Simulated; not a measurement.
All-electron atom: Es II in [Rn] 5f11 7p1 (not the ground configuration).

Method: scalar-relativistic Kohn-Sham, PBE, spin-polarised, spherical densities, point nucleus; open shells are filled with parallel spins first (spin-orbit coupling, left out, can overturn this in heavy ions); computed with a radial shooting solver on a logarithmic mesh with Libxc functionals.

Energy parts (eV):
| part | energy |
|---|---|
| total | -920579.53 |
| kinetic | 1124704.53 |
| electron-nucleus | -2368648.11 |
| Hartree | 338068.80 |
| exchange-correlation | -14704.75 |

Orbitals (lengths in bohr, moments of r in powers of bohr; <r^-3> diverges for s and p1/2):
| orbital | occ. | eigenvalue (eV) | <r^4> | <1/r> | <r^-3> | <r^2> |
|---|---|---|---|---|---|---|
| 1s up | 1 | -139384.4 | 1.300e-07 | 142.0 | - | 0.0002103 |
| 1s down | 1 | -139384.4 | 1.300e-07 | 142.0 | - | 0.0002103 |
| 2s up | 1 | -26827.61 | 0.00001715 | 33.45 | - | 0.003113 |
| 2s down | 1 | -26827.59 | 0.00001715 | 33.45 | - | 0.003113 |
| 2p up | 3 | -21609.13 | 0.00001707 | 26.56 | 65430 | 0.002917 |
| 2p down | 3 | -21609.12 | 0.00001707 | 26.56 | 65430 | 0.002917 |
| 3s up | 1 | -6933.896 | 0.0006040 | 12.21 | - | 0.01999 |
| 3s down | 1 | -6933.495 | 0.0006040 | 12.21 | - | 0.01999 |
| 3p up | 3 | -5511.538 | 0.0007704 | 10.31 | 16340 | 0.02219 |
| 3p down | 3 | -5511.109 | 0.0007704 | 10.31 | 16340 | 0.02219 |
| 3d up | 5 | -4426.521 | 0.0006016 | 9.473 | 1685 | 0.01861 |
| 3d down | 5 | -4426.183 | 0.0006016 | 9.474 | 1685 | 0.01861 |
| 4s up | 1 | -1845.322 | 0.01176 | 5.348 | - | 0.09082 |
| 4s down | 1 | -1845.065 | 0.01176 | 5.347 | - | 0.09082 |
| 4p up | 3 | -1382.819 | 0.01710 | 4.593 | 4468 | 0.1086 |
| 4p down | 3 | -1382.609 | 0.01709 | 4.593 | 4467 | 0.1086 |
| 4d up | 5 | -969.5606 | 0.02104 | 4.144 | 426.0 | 0.1175 |
| 4d down | 5 | -969.3240 | 0.02103 | 4.144 | 425.9 | 0.1174 |
| 4f up | 7 | -549.0058 | 0.02165 | 3.805 | 97.98 | 0.1117 |
| 4f down | 7 | -548.6236 | 0.02162 | 3.805 | 97.97 | 0.1117 |
| 5s up | 1 | -428.5230 | 0.1938 | 2.465 | - | 0.3727 |
| 5s down | 1 | -427.3207 | 0.1931 | 2.469 | - | 0.3720 |
| 5p up | 3 | -281.1578 | 0.3302 | 2.093 | 1140 | 0.4820 |
| 5p down | 3 | -279.6158 | 0.3289 | 2.096 | 1145 | 0.4809 |
| 5d up | 5 | -140.6620 | 0.6416 | 1.756 | 90.96 | 0.6531 |
| 5d down | 5 | -138.8652 | 0.6404 | 1.758 | 91.34 | 0.6520 |
| 5f up | 7 | -13.7277 | 6.074 | 1.180 | 10.55 | 1.614 |
| 5f down | 4 | -11.9998 | 6.795 | 1.169 | 10.39 | 1.679 |
| 6s up | 1 | -67.4004 | 4.743 | 1.043 | - | 1.812 |
| 6s down | 1 | -65.7928 | 4.838 | 1.038 | - | 1.828 |
| 6p up | 3 | -33.5111 | 13.31 | 0.7979 | 169.5 | 2.955 |
| 6p down | 3 | -32.3491 | 13.76 | 0.7906 | 165.3 | 3.001 |
| 6d up | 0 | -7.8781 | 192.8 | 0.4397 | 4.557 | 10.17 |
| 6d down | 0 | -7.1765 | 171.5 | 0.4415 | 4.507 | 9.771 |
| 7s up | 0 | -10.7870 | 282.6 | 0.3568 | - | 13.73 |
| 7s down | 0 | -10.0983 | 256.3 | 0.3625 | - | 13.20 |
| 7p up | 1 | -6.3225 | 984.5 | 0.2537 | 14.03 | 25.89 |

The highest occupied level is 7p up at -6.323 eV. The configuration is held as typed, so some empty levels lie below it. The density falls to 0.001 e/bohr^3 at r = 4.74 bohr.

The calculation behind this took 0.47 s (wall time) on one thread (processor not recorded).
